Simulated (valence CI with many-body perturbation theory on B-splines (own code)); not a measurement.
# Energy levels of Am46+

Computed by relativistic CI+MBPT: three valence electrons over a frozen Dirac-Fock core [Kr] 4d10, radial functions for each j: 8 s, 8 p, 9 d, 9 f, 6 g, 3 h, 2 i, with the one-electron correlation potential Σ1, the two-electron term Σ2, the three-electron term Σ3, Breit, model QED; selected CI, second order for the rest, scaled by the run's own slope (own B-spline code, finite nucleus).

No measured spectrum was set against this ion. As an estimate, large intervals hold to a few tenths of a per cent, small ones and those within an open d or f shell to about a per cent. Core correlation moves these levels by up to 6500 cm⁻¹, and in measured spectra 5 to 20 % of such shifts remained as error; rates that hang on mixing are uncertain with them. Only levels of the ground parity were solved; by the run's estimate the other parity begins above the list, which can be wrong where configurations are misplaced.

Levels 1 to 41 of 41, with energies above the lowest level, (4f5/2^3) J=9/2. "Leading %" is the weight of the configuration and term that name the level; weights of strongly mixed levels are sums over their largest components and can fall short, so below about 35 % the name and the second component can differ from the true leading terms, or belong to a minority configuration. In the jj column 3d3/2^4 stands for four electrons in 3d with j = 3/2.

| No. | Configuration | Term | J | E (cm⁻¹) | Leading % | Second component | Leading jj |
| --- | --- | --- | --- | --- | --- | --- | --- |
| 1 | 4f³ | ⁴I° | 9/2 | 0 | 62 | 32 % 4f³ ²H° | 4f5/2^3 (97 %) |
| 2 | 4f³ | ²D° | 3/2 | 60839 | 42 | 36 % 4f³ ⁴F° | 4f5/2^3 (97 %) |
| 3 | 4f³ | ⁴G° | 5/2 | 99268 | 44 | 33 % 4f³ ²F° | 4f5/2^3 (95 %) |
| 4 | 4f³ | ⁴I° | 11/2 | 126520 | 88 | 11 % 4f³ ²H° | 4f5/2^2 4f7/2 (99 %) |
| 5 | 4f³ | ²G° | 9/2 | 159350 | 35 | 28 % 4f³ ⁴I° | 4f5/2^2 4f7/2 (96 %) |
| 6 | 4f³ | ²K° | 13/2 | 178480 | 50 | 40 % 4f³ ⁴I° | 4f5/2^2 4f7/2 (91 %) |
| 7 | 4f³ | ⁴F° | 5/2 | 181590 | 65 | 19 % 4f³ ²D° | 4f5/2^2 4f7/2 (98 %) |
| 8 | 4f³ | ⁴S° | 3/2 | 183750 | 38 | 31 % 4f³ ⁴F° | 4f5/2^2 4f7/2 (98 %) |
| 9 | 4f³ | ²G° | 7/2 | 184930 | 54 | 25 % 4f³ ⁴F° | 4f5/2^2 4f7/2 (99 %) |
| 10 | 4f³ | ²K° | 15/2 | 208000 | 43 | 40 % 4f³ ²L° | 4f5/2^2 4f7/2 (92 %) |
| 11 | 4f³ | ⁴G° | 7/2 | 211310 | 61 | 21 % 4f³ ⁴F° | 4f5/2^2 4f7/2 (96 %) |
| 12 | 4f³ | ⁴D° | 1/2 | 230990 | 62 | 38 % 4f³ ²P° | 4f5/2^2 4f7/2 (99 %) |
| 13 | 4f³ | ⁴D° | 5/2 | 231920 | 39 | 32 % 4f³ ²D° | 4f5/2^2 4f7/2 (97 %) |
| 14 | 4f³ | ⁴D° | 3/2 | 232180 | 43 | 35 % 4f³ ²D° | 4f5/2^2 4f7/2 (95 %) |
| 15 | 4f³ | ²I° | 11/2 | 233440 | 41 | 41 % 4f³ ²H° | 4f5/2^2 4f7/2 (96 %) |
| 16 | 4f³ | ²H° | 9/2 | 251340 | 34 | 26 % 4f³ ⁴G° | 4f5/2^2 4f7/2 (83 %) |
| 17 | 4f³ | ⁴I° | 13/2 | 281110 | 59 | 37 % 4f³ ²K° | 4f5/2 4f7/2^2 (92 %) |
| 18 | 4f³ | ²H° | 9/2 | 311090 | 41 | 30 % 4f³ ⁴F° | 4f5/2 4f7/2^2 (96 %) |
| 19 | 4f³ | ⁴I° | 15/2 | 317950 | 52 | 44 % 4f³ ²L° | 4f5/2 4f7/2^2 (83 %) |
| 20 | 4f³ | ⁴F° | 7/2 | 318150 | 48 | 38 % 4f³ ²G° | 4f5/2 4f7/2^2 (92 %) |
| 21 | 4f³ | ²H° | 11/2 | 321120 | 70 | 13 % 4f³ ⁴G° | 4f5/2 4f7/2^2 (93 %) |
| 22 | 4f³ | ⁴S° | 3/2 | 330420 | 37 | 31 % 4f³ ²D° | 4f5/2 4f7/2^2 (97 %) |
| 23 | 4f³ | ⁴D° | 7/2 | 338990 | 58 | 20 % 4f³ ²F° | 4f5/2^2 4f7/2 (60 %) |
| 24 | 4f³ | ²D° | 5/2 | 348290 | 70 | 20 % 4f³ ⁴F° | 4f5/2 4f7/2^2 (97 %) |
| 25 | 4f³ | ²H° | 9/2 | 352600 | 41 | 38 % 4f³ ⁴G° | 4f5/2 4f7/2^2 (91 %) |
| 26 | 4f³ | ⁴G° | 11/2 | 363980 | 39 | 36 % 4f³ ²I° | 4f5/2 4f7/2^2 (96 %) |
| 27 | 4f³ | ²P° | 1/2 | 364340 | 62 | 38 % 4f³ ⁴D° | 4f5/2 4f7/2^2 (99 %) |
| 28 | 4f³ | ²I° | 13/2 | 371370 | 87 | 13 % 4f³ ²K° | 4f5/2 4f7/2^2 (99 %) |
| 29 | 4f³ | ²L° | 17/2 | 378810 | 100 |  | 4f5/2 4f7/2^2 (100 %) |
| 30 | 4f³ | ²D° | 3/2 | 381670 | 46 | 39 % 4f³ ⁴D° | 4f5/2 4f7/2^2 (97 %) |
| 31 | 4f³ | ²F° | 5/2 | 393920 | 49 | 31 % 4f³ ⁴D° | 4f5/2 4f7/2^2 (98 %) |
| 32 | 4f³ | ²F° | 7/2 | 422040 | 40 | 35 % 4f³ ²G° | 4f5/2 4f7/2^2 (68 %) |
| 33 | 4f³ | ²G° | 9/2 | 429310 | 77 | 12 % 4f³ ²H° | 4f5/2 4f7/2^2 (78 %) |
| 34 | 4f³ | ²K° | 15/2 | 447600 | 53 | 32 % 4f³ ⁴I° | 4f7/2^3 (90 %) |
| 35 | 4f³ | ²F° | 7/2 | 449060 | 54 | 34 % 4f³ ²G° | 4f5/2 4f7/2^2 (89 %) |
| 36 | 4f³ | ²G° | 9/2 | 475930 | 52 | 25 % 4f³ ²H° | 4f7/2^3 (82 %) |
| 37 | 4f³ | ²H° | 11/2 | 495110 | 52 | 31 % 4f³ ⁴G° | 4f7/2^3 (94 %) |
| 38 | 4f³ | ²D° | 3/2 | 496320 | 45 | 37 % 4f³ ²P° | 4f7/2^3 (98 %) |
| 39 | 4f³ | ²D° | 5/2 | 501980 | 50 | 34 % 4f³ ²F° | 4f5/2 4f7/2^2 (54 %) |
| 40 | 4f³ | ²F° | 5/2 | 590040 | 80 | 14 % 4f³ ²D° | 4f7/2^3 (53 %) |
| 41 | 4f³ | ²F° | 7/2 | 607220 | 66 | 21 % 4f³ ²G° | 4f7/2^3 (86 %) |

The ionisation energy to 4f² ³H4 of the next ion comes out as 2337 eV (NIST: 2320 ± 110 eV (theoretical)). All 41 levels together are meant to be complete up to 631500 cm⁻¹.

Timing: the calculation behind this took 1.8 min (wall time) on one thread of Intel Xeon at 2.3 GHz. The host was shared with other jobs.
